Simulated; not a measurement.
## Worked example: the step energy

An elementary step of CH6ClNSi, singlet (CH₆ClNSi ([CH3][NH][SiH2][Cl]) → CH₄ClNSi ([CH3][N][SiH][Cl]) + H₂; Si–H, N–H broken or loosened, H–H formed or tightened). “Start” and “end” are the PBE0-D4/def2-TZVP structures reached by relaxing down either side of its saddle point, with the molecules still in contact.

Computed with an electronic-structure code (basis: def2-TZVPP and def2-QZVPP); correlated methods freeze the cores.

Energies in eV:

| quantity | end | start |
| --- | --- | --- |
| Hartree–Fock, triple zeta (X = 3) | -22973.96109 | -22976.84447 |
| Hartree–Fock, quadruple zeta (X = 4) | -22974.70134 | -22977.57946 |
| MP2 correlation, X = 3 | -19.58265 | -19.11339 |
| MP2 correlation, X = 4 | -21.09527 | -20.63381 |
| CCSD(T) correlation, X = 3 | -21.67549 | -21.25858 |

Question: Work out the step energy at the basis limit: extrapolate Hartree–Fock as E(X) = E∞ + A exp(−7.88 √X) and the MP2 correlation as E(X) = E∞ + B X^−2.97 (the exponents that Neese and Valeev fitted for def2-TZVPP and QZVPP), then add CCSD(T) − MP2 in triple zeta.

Answer: Each step is linear, so take the differences first (end − start): Hartree–Fock 2.88338 (X = 3) and 2.87812 (X = 4); MP2 correlation -0.46926 and -0.46146; CCSD(T) correlation -0.41691.
Two points give E∞ = E(4) + w [E(4) − E(3)], with w = 1/(exp(7.88 (2 − √3)) − 1) = 0.1377 for Hartree–Fock and w = 1/((4/3)^2.97 − 1) = 0.7407 for the correlation.
Hartree–Fock: 2.87812 + 0.1377 × (-0.00526) = 2.8774 eV.
MP2 correlation: -0.46146 + 0.7407 × 0.00780 = -0.4557 eV.
CCSD(T) − MP2: -0.41691 − (-0.46926) = 0.0524 eV.
Sum: 2.8774 + (-0.4557) + 0.0524 = 2.4741 eV, or 57.05 kcal/mol. Plain CCSD(T) in triple zeta gives 2.4665 eV, so the larger basis shifts the result by 0.0076 eV.

The T1 diagnostic stays at or below 0.016.

Labels in which every atom is bracketed show which atoms are joined, not bond orders.

For scale, one of the runs: CCSD(T)/def2-TZVPP, 230 basis functions, launched by `dft run in.yaml --threads 4 --pin off --events-out ev --progress --plain --max-ram 9574MiB`. The run took 23 s on 4 CPU threads of an Intel Xeon 6975P-C (shared host), with 4.2 GiB of host memory at its peak.
